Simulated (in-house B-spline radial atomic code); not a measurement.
Radial electron density of Fr VII (Fr6+), [Xe] 4f14 5d10 6s2 6p1. Method: scalar-relativistic (X2C) LC-wPBE, spin-polarised, spherical fractional occupations, exact exchange averaged over the configuration, Fermi nucleus of rms radius 5.6951 fm. Calculated with a radial B-spline atomic code at the basis-set limit.

One-electron X2C: radii and densities carry no picture-change correction, so inner-shell <1/r> comes out high (for 1s by about 2 % at Z = 33, 5 % at 54, 10 % at 75, 30 % at 118) and <r> low.

Columns: r (bohr), 4πr²n(r) (electrons per bohr), bar.

```
 0.00023     4.58 #
0.000286    6.087 ##
0.000356    8.049 ##
0.000443    10.58 ###
0.000551    13.82 ####
0.000685    17.96 #####
0.000853    23.23 ######
 0.00106    29.76 ########
 0.00132    37.89 ##########
 0.00164    47.62 ############
 0.00204    59.13 ################
 0.00254     72.3 ###################
 0.00316    86.57 #######################
 0.00393    101.1 ###########################
  0.0049    114.5 ##############################
 0.00609    124.8 #################################
 0.00758    130.2 ##################################
 0.00943    129.4 ##################################
  0.0117    122.9 ################################
  0.0146    113.7 ##############################
  0.0182    108.2 ############################
  0.0226    113.1 ##############################
  0.0281    130.6 ##################################
   0.035      154 ########################################
  0.0435    167.8 ############################################
  0.0541    160.5 ##########################################
  0.0674    139.7 #####################################
  0.0838    131.5 ##################################
   0.104    146.9 #######################################
    0.13    159.2 ##########################################
   0.161    136.8 ####################################
   0.201    100.3 ##########################
    0.25    96.49 #########################
   0.311    110.8 #############################
   0.387    96.58 #########################
   0.481    60.16 ################
   0.599     37.6 ##########
   0.745    31.84 ########
   0.927    25.29 #######
    1.15    15.53 ####
    1.43    7.998 ##
    1.78    3.781 #
    2.22    1.444 
    2.76   0.3714 
    3.44  0.05267 
    4.28 0.003597 
    5.32 9.937e-05 
    6.62 7.896e-07
```

On this grid the curve has 4 maxima, near 0.00758, 0.0435, 0.13, 0.311 bohr.

The 6s up radial function P(r) = rR(r), positive near the nucleus:

```tsv
r (bohr)	P
0.00023	0.03085
0.000356	0.04084
0.000551	0.05342
0.000853	0.06898
0.00132	0.08751
0.00204	0.1079
0.00316	0.1273
0.0049	0.1386
0.00758	0.129
0.0117	0.08181
0.0182	-0.01658
0.0281	-0.1371
0.0435	-0.1801
0.0674	-0.01591
0.104	0.2358
0.161	0.1035
0.25	-0.336
0.387	-0.03417
0.599	0.5335
0.927	-0.1381
1.43	-0.94
2.22	-0.5853
3.44	-0.09093
5.32	-0.002366
```

Time and hardware: the run behind this took 3.6 s on one thread (processor not recorded).
